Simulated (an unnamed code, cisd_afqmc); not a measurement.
Species: BAsH₆, charge 0, singlet. BAsH6 (SMILES B.[AsH3]).
B3LYP-D3(BJ)/def2-TZVP minimum from the unnamed code:
```xyz
8

B      0.5687     1.3529     0.9413
H      1.7398     1.1060     1.0540
H      0.2973     2.2845     0.2318
H     -0.0850     1.2531     1.9452
As    -0.1133    -0.2695    -0.1875
H      0.4741    -0.5065    -1.5579
H     -1.5753    -0.3414    -0.5570
H      0.0448    -1.6650     0.3664
```
Charge 0, spin multiplicity 1.

Atomisation energy term by term, kcal/mol (programs: unnamed code, cisd_afqmc). UHF or UKS for unpaired electrons; spin-orbit terms are left out. Cores are frozen in correlated methods (noble-gas shells, and filled d and f shells in the p block). No relativity. AFQMC is phaseless with a CISD trial state; ± is one standard error, without the phaseless bias. Outlying blocks are dropped, and bars are widened where a walk drifts. Over all cases where full CI ran beside it in this data, AFQMC minus full CI had a median of +0.1 mEh and passed +0.4 mEh in a tenth of the cases. CBS(X,Y): correlation extrapolated as X^-3, Hartree-Fock from the larger set. A bracket is a step between two methods taken in the basis named. For partners of very few electrons the exact lower level stands in for a higher one.

```tsv
term	basis	kcal/mol
Hartree-Fock	cc-pVQZ	386.52
CCSD correlation	CBS(cc-pVTZ,cc-pVQZ)	126.38
(T)	CBS(cc-pVTZ,cc-pVQZ)	4.93
CCSDT(Q) - CCSD(T)	cc-pVTZ	0.31
sum: De		518.1
```

The step beyond CCSD(T) by other levels: AFQMC/CISD in cc-pVDZ 0.65 ± 0.22; CCSDT(Q) in cc-pVDZ 0.44 kcal/mol.
